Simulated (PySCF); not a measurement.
The multiplicity was assumed; other spin states weren't computed.

Delta-SCF ions had no search for a lower state. Excitations are Tamm–Dancoff values on a coarser integration grid. The basis has no diffuse functions, so Rydberg states are missing or too high.

Z-matrix (Å, degrees):
```
Cr
C 1 2.0197
H 2 1.1043 1 119.17
H 2 1.1097 3 110.49 1 -121.91
H 2 1.1108 3 110.06 4 -120.73
C 1 2.0197 2 95.35 3 79.09
H 6 1.1043 1 119.17 2 175.02
H 6 1.1097 7 110.49 1 -121.89
H 6 1.1108 7 110.06 8 -120.73
C 1 2.0198 2 95.33 3 174.97
H 10 1.1043 1 119.16 2 79.10
H 10 1.1097 11 110.49 1 -121.90
H 10 1.1108 11 110.06 12 -120.73
C 1 2.1017 2 123.22 3 -106.83
H 14 1.1030 1 118.23 2 102.40
H 14 1.1069 15 110.02 1 -127.19
H 14 1.1108 15 109.91 16 -121.18
C 1 2.1018 2 141.04 3 2.82
H 18 1.1030 1 118.24 2 -86.96
H 18 1.1069 19 110.02 15 -157.26
H 18 1.1108 19 109.91 20 -121.18
C 1 2.1018 2 77.22 3 -43.81
H 22 1.1030 1 118.22 2 -169.54
H 22 1.1069 23 110.01 15 -95.13
H 22 1.1108 23 109.92 24 -121.18
```
Charge 0, spin multiplicity 1.

Problem. Estimate the dipole moment, S1 oscillator strength, vertical ionisation energy (Delta-SCF), T1 excitation (TDA), charge on the central atom (Mulliken), S1 excitation (TDA), HOMO and S1–T1 gap (TDA) that TPSSh-D3(BJ)/def2-TZVP // PBE-D3(BJ)/def2-SVP in PySCF returns for this input.

Solution. 
The dipole moment is 0.50 D and the S1 oscillator strength comes out as 0.005. The vertical ionisation energy (Delta-SCF) is 8.31 eV and the T1 excitation (TDA) is 1.71 eV. The charge on the central atom (Mulliken) is 0.42 e. The S1 excitation (TDA) is 2.45 eV and the HOMO comes out as -6.32 eV. The S1–T1 gap (TDA) comes out as 0.74 eV.
